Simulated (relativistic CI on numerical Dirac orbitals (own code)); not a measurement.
Energy levels of Hs30+

Method of calculation: Dirac-Coulomb-Breit CI, orbitals from a KLI potential per configuration, a model potential for QED, unscaled Slater integrals (own radial code, finite nucleus).

Configurations in the expansion (outside the closed core [Kr] 4d10 4f14): 5s2 5p6 5d10, 5s2 5p6 5d9 5f, 5s2 5p6 5d9 6s, 5s2 5p6 5d9 5g, 5s2 5p5 5d10 5f, 5s2 5p6 5d9 6p, 5s2 5p5 5d10 5g, 5s 5p6 5d10 5f, 5s2 5p6 5d9 6d, 5s2 5p5 5d10 6s. Double excitations out of closed p, d and f shells are left out; levels of such configurations are missing from the list, as are those of other unlisted configurations, and high levels can miss mixing partners.

```
No.   Configuration  Term  J  E (cm⁻¹)    %  Landé g         jj configuration (%)
  1    5s2 5p6 5d10    1S  0         0  100                          closed (100)
  2  5s2 5p6 5d9 5f   3P°  0   1437421  100                   5d5/2^5 5f5/2 (100)
  3  5s2 5p6 5d9 5f   3P°  1   1456754   76    1.260           5d5/2^5 5f5/2 (91)
  4  5s2 5p6 5d9 5f   3H°  5   1481683   56    1.024          5d5/2^5 5f5/2 (100)
  5  5s2 5p6 5d9 5f   3D°  2   1485123   53    1.126           5d5/2^5 5f5/2 (94)
  6  5s2 5p6 5d9 5f   3F°  3   1502286   58    1.078           5d5/2^5 5f5/2 (95)
  7  5s2 5p6 5d9 5f   3G°  4   1506274   49    1.027           5d5/2^5 5f5/2 (99)
  8  5s2 5p6 5d9 5f   3H°  6   1524019  100    1.164          5d5/2^5 5f7/2 (100)
  9  5s2 5p6 5d9 5f   1D°  2   1532310   52    1.083           5d5/2^5 5f7/2 (94)
 10  5s2 5p6 5d9 5f   3F°  4   1555278   65    1.153           5d5/2^5 5f7/2 (99)
 11  5s2 5p6 5d9 5f   3G°  5   1566868   81    1.159          5d5/2^5 5f7/2 (100)
 12  5s2 5p6 5d9 5f   3D°  3   1574399   44    1.114           5d5/2^5 5f7/2 (94)
 13  5s2 5p6 5d9 5f   3D°  1   1615769   72    0.751           5d5/2^5 5f7/2 (57)
 14  5s2 5p6 5d9 6s    3D  3   1642000  100    1.331             5d5/2^5 6s (100)
 15  5s2 5p6 5d9 6s    1D  2   1653211   56    1.070             5d5/2^5 6s (100)
 16  5s2 5p6 5d9 5f   3H°  4   1708442   81    0.837   5d3/2^3 5d5/2^6 5f5/2 (99)
 17  5s2 5p6 5d9 5f   1D°  2   1720717   44    0.915   5d3/2^3 5d5/2^6 5f5/2 (94)
 18  5s2 5p6 5d9 5f   3G°  3   1753747   71    0.825   5d3/2^3 5d5/2^6 5f5/2 (97)
 19  5s2 5p6 5d9 5f   3D°  2   1756460   46    1.199   5d3/2^3 5d5/2^6 5f7/2 (93)
 20  5s2 5p6 5d9 5f   1H°  5   1774888   42    1.041  5d3/2^3 5d5/2^6 5f7/2 (100)
 21  5s2 5p6 5d9 5f   3F°  3   1793078   36    1.138   5d3/2^3 5d5/2^6 5f7/2 (96)
 22  5s2 5p6 5d9 5f   3G°  4   1797177   47    1.071   5d3/2^3 5d5/2^6 5f7/2 (99)
 23  5s2 5p6 5d9 6s    3D  1   1876395  100    0.495     5d3/2^3 5d5/2^6 6s (100)
 24  5s2 5p6 5d9 6s    3D  2   1883714   56    1.090     5d3/2^3 5d5/2^6 6s (100)
 25  5s2 5p6 5d9 5f   1P°  1   1997664   92    0.979   5d3/2^3 5d5/2^6 5f5/2 (63)
 26  5s2 5p6 5d9 6p   3P°  2   2018418   51    1.299          5d5/2^5 6p1/2 (100)
 27  5s2 5p6 5d9 6p   3F°  3   2026234   45    1.105          5d5/2^5 6p1/2 (100)
 28  5s2 5p6 5d9 6p   3F°  2   2255344   76    0.758  5d3/2^3 5d5/2^6 6p1/2 (100)
 29  5s2 5p6 5d9 6p   3D°  1   2277330   48    0.850   5d3/2^3 5d5/2^6 6p1/2 (98)
 30  5s2 5p6 5d9 6p   3F°  4   2582497  100    1.248          5d5/2^5 6p3/2 (100)
```

Energies count from the lowest computed level; ° marks odd parity. Filled j subshells are mostly left out of the jj labels.

The mean weight of the leading LS term, summed over parents, in these 30 levels is 67 %, and that of the leading jj configuration (from the same eigenvectors) 95 %, so jj coupling describes them better and the LS labels are nominal.

At this charge energies of transitions that change n are usually good to better than 1 %, and those within a shell (Δn = 0) to a few per cent.

LS names give the leading component of a level, which can be under half, so a name can repeat, a term be missing and a line seem to break the LS rules.

Run time: the run behind this took 0.67 s on one thread of Intel Xeon 6975P-C (Granite Rapids). The host was shared, so the time is rough.
